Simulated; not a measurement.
Reactions of C2H7GaS, SMILES `CS[CH2][GaH2]`.

Isolated molecules relaxed with PBE0-D4/def2-TZVP; ΔE leaves out vibrations. CBS: MP2 limit from def2 TZ/QZ plus the TZ coupled-cluster correction, frozen cores. This one scheme is used for every species, atoms too. For atomizations the MP2-based limit and the directly extrapolated one differ by several kJ/mol either way, and by 10 to 25 for some Ge, Se and Sn compounds, so smaller differences from it don't rank the levels. DFT in def2-TZVPP. Open shells (•) are unrestricted, without spin–orbit coupling. Spin–orbit coupling would lower the free atoms: a little for C, S; clearly for Ga. For Ga outer-core shells are correlated without core-valence functions, so the limit isn't a true one: a few kJ/mol of doubt a bond, and 10 to 20 or more in all where bonds break to atoms. Scalar relativity is left out up to krypton. Each species was taken in one conformer, which may not be the lowest. Close contacts that the SMILES don't draw, and that count in the energies: Ga···S 2.54 Å in `CS[CH2][GaH2]`; Ga···S 2.62 Å in `S[CH2][GaH2]`.

```json
{"reaction": "`CS[CH2][GaH2]` + CH₃OH → `CO[CH2][GaH2]` + CH₃SH", "r2SCAN-D4 (kJ/mol)": "75", "PBE0-D4 (kJ/mol)": "73", "MP2/CBS(def2) (kJ/mol)": "85", "CCSD(T)/CBS(def2) (kJ/mol)": "76"}
{"reaction": "`CS[CH2][GaH2]` → 2 C• + Ga• + 7 H• + S•", "r2SCAN-D4 (kJ/mol)": "3598", "PBE0-D4 (kJ/mol)": "3585", "MP2/CBS(def2) (kJ/mol)": "3610", "CCSD(T)/CBS(def2) (kJ/mol)": "3588"}
{"reaction": "`CS[CH2][GaH2]` + `[BH2][AlH][OH]` → `[BH2][AlH][O]C` + `S[CH2][GaH2]`", "r2SCAN-D4 (kJ/mol)": "62", "PBE0-D4 (kJ/mol)": "63", "MP2/CBS(def2) (kJ/mol)": "76", "CCSD(T)/CBS(def2) (kJ/mol)": "67"}
{"reaction": "`CS[CH2][GaH2]` + `CBN` → `CB[NH][GaH2]` + `CSC`", "r2SCAN-D4 (kJ/mol)": "-27", "PBE0-D4 (kJ/mol)": "-28", "MP2/CBS(def2) (kJ/mol)": "-32", "CCSD(T)/CBS(def2) (kJ/mol)": "-33"}
{"reaction": "`CS[CH2][GaH2]` + `C=CCCC` → `C=[CH][GaH2]` + `CCCCSC`", "r2SCAN-D4 (kJ/mol)": "24", "PBE0-D4 (kJ/mol)": "20", "MP2/CBS(def2) (kJ/mol)": "20", "CCSD(T)/CBS(def2) (kJ/mol)": "18"}
{"reaction": "`CS[CH2][GaH2]` + CH₃SH → `C[S][GaH2]` + `CSC`", "r2SCAN-D4 (kJ/mol)": "-94", "PBE0-D4 (kJ/mol)": "-95", "MP2/CBS(def2) (kJ/mol)": "-90", "CCSD(T)/CBS(def2) (kJ/mol)": "-91"}
{"reaction": "`CS[CH2][GaH2]` → `[CH2]` (triplet) + `S[CH2][GaH2]`", "r2SCAN-D4 (kJ/mol)": "416", "PBE0-D4 (kJ/mol)": "436", "MP2/CBS(def2) (kJ/mol)": "455", "CCSD(T)/CBS(def2) (kJ/mol)": "439"}
{"reaction": "`CS[CH2][GaH2]` + `BN` → `BN[CH2][GaH2]` + CH₃SH", "r2SCAN-D4 (kJ/mol)": "66", "PBE0-D4 (kJ/mol)": "60", "MP2/CBS(def2) (kJ/mol)": "70", "CCSD(T)/CBS(def2) (kJ/mol)": "62"}
{"reaction": "`CS[CH2][GaH2]` + `CCN` → `CC[NH][GaH2]` + `CSC`", "r2SCAN-D4 (kJ/mol)": "-49", "PBE0-D4 (kJ/mol)": "-47", "MP2/CBS(def2) (kJ/mol)": "-50", "CCSD(T)/CBS(def2) (kJ/mol)": "-51"}
{"reaction": "`CS[CH2][GaH2]` + `CO[SiH2]P` → `P[SiH2][GaH2]` + `COCSC`", "r2SCAN-D4 (kJ/mol)": "135", "PBE0-D4 (kJ/mol)": "122", "MP2/CBS(def2) (kJ/mol)": "158", "CCSD(T)/CBS(def2) (kJ/mol)": "144"}
```

Largest T1 diagnostic: 0.014, for `CC[NH][GaH2]`.

Wall times of runs on species here (3 to 18 atoms): PBE0-D4/def2-TZVPP single point (22 runs), 0.35 to 15 s each on 2 to 4 threads, plus one NVIDIA H100 GPU for one of the runs; r2SCAN-D4/def2-TZVPP single point (22 runs), 0.65 to 18 s each on 2 to 4 threads, plus one NVIDIA H100 GPU for one of the runs; PBE0-D4/def2-TZVP relaxation (22 runs), 2.4 s to 2.4 min each on 2 to 4 threads, plus one NVIDIA H100 GPU for 2 of the runs; CCSD(T)/def2-TZVPP single point (22 runs), 1 s to 4.4 min each on 2 to 4 threads, plus one NVIDIA H100 GPU for 3 of the runs; PBE0-D4/def2-TZVP vibrational analysis (18 runs), 1.9 s to 5.7 min each on 2 to 4 threads. They ran on various AMD EPYC, Arm Neoverse and Intel Xeon processors (where recorded). Some hosts and some GPUs were shared, so the times are rough. The program was a development build.
